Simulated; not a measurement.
Stretching the Al1–Br4 bond in AlBrFH (SMILES [F][AlH][Br]) (multiplicity 1 held, fragments rigid). Energies count from the point at 2.246 Å.
Geometry at that point (charge 0, multiplicity 1):
```xyz
4

Al     0.14259    -1.02186     0.68600
H     -0.74582    -2.28638     0.87331
F      1.56773    -0.90211     1.50145
Br    -0.43478     0.67684    -0.66584
```

```
level                                     energy at R = 7.189 Å (kcal/mol)  cost
----------------------------------------  --------------------------------  ----
R-HF/def2-TZVPP                                                     160.03     -
U-HF/def2-TZVPP                                                      82.87     -
R-PBE/def2-TZVPP                                                    109.25    ×1
U-PBE/def2-TZVPP                                                     98.45     -
R-r2SCAN/def2-TZVPP                                                 119.41    ×2
U-r2SCAN/def2-TZVPP                                                 103.02     -
U-B3LYP/def2-TZVPP                                                   99.98     -
R-wB97X-V/def2-TZVPP                                                153.68  ×0.3
U-wB97X-V/def2-TZVPP                                                107.83     -
R-MP2/def2-TZVPP                                                    126.26     -
U-SCS-MP2/def2-TZVPP                                                105.82     -
R-CCSD/def2-TZVPP                                                   123.45     -
U-CCSD/def2-TZVPP                                                   103.17     -
R-CCSD(T)/def2-TZVPP                                                 46.76    ×1
U-CCSD(T)/def2-TZVPP                                                105.01     -
CASSCF(6,4)/def2-TZVPP                                               92.73     -
SC-NEVPT2 on CASSCF(6,4)/def2-TZVPP                                 104.72     -
FIC-NEVPT4(SD) on CASSCF(6,4)/def2-TZVPP                            105.32     -
FIC-MRCISD on CASSCF(6,4)/def2-TZVPP                                102.52     -
FIC-MRCISD+Q on CASSCF(6,4)/def2-TZVPP                              104.60     -
```

The rows run from 46.76 (R-CCSD(T)/def2-TZVPP) to 160.03 kcal/mol (R-HF/def2-TZVPP). At this distance restricted coupled cluster fails: R-CCSD (123.45) ends too high and R-CCSD(T) (46.76) collapses far too low, so neither is the bond's true energy (U-CCSD(T) gives 105.01, FIC-MRCISD+Q 104.60). In def2-TZVPP the value moves U-HF 82.87, U-CCSD 103.17, U-CCSD(T) 105.01, a shift of 22.14 from U-HF to U-CCSD(T). The 4 U-functionals in def2-TZVPP without D3 or D4 span 9.38, from U-PBE to U-wB97X-V.

R- and RO- levels are restricted; in cc, def2 and unpolarised 6-31G sets they are followed outwards from rest. Unrestricted levels (U-) break spin symmetry where that is lower. Active spaces are followed from a long bond inwards. Levels need not reach the same state.

Correlated levels freeze the cores. Filled d and f shells under p-block atoms count as core.

Doubts at one or more of the structures used: a restricted determinant that unrestricted orbitals would lower (R-HF/def2-TZVPP, R-PBE/def2-TZVPP, R-r2SCAN/def2-TZVPP, R-wB97X-V/def2-TZVPP, R-MP2/def2-TZVPP, R-CCSD/def2-TZVPP, R-CCSD(T)/def2-TZVPP); a spin-contaminated determinant (U-HF/def2-TZVPP, U-PBE/def2-TZVPP, U-r2SCAN/def2-TZVPP, U-B3LYP/def2-TZVPP, U-wB97X-V/def2-TZVPP, U-SCS-MP2/def2-TZVPP, U-CCSD/def2-TZVPP, U-CCSD(T)/def2-TZVPP); other coupled-cluster roots lie near (R-CCSD/def2-TZVPP, R-CCSD(T)/def2-TZVPP); T1 above 0.05 (R-CCSD/def2-TZVPP, R-CCSD(T)/def2-TZVPP); active orbitals that take no part (CASSCF(6,4)/def2-TZVPP, SC-NEVPT2 on CASSCF(6,4)/def2-TZVPP, FIC-NEVPT4(SD) on CASSCF(6,4)/def2-TZVPP, FIC-MRCISD on CASSCF(6,4)/def2-TZVPP, FIC-MRCISD+Q on CASSCF(6,4)/def2-TZVPP).

Run with Gaussian orbitals.

Costs are rough ratios of core time to R-PBE/def2-TZVPP (about 19 s over the structures, on one shared machine); a dash marks a level with no comparable run of its own. They are no general ranking: wB97X-V and CCSD(T) normally cost more than PBE.
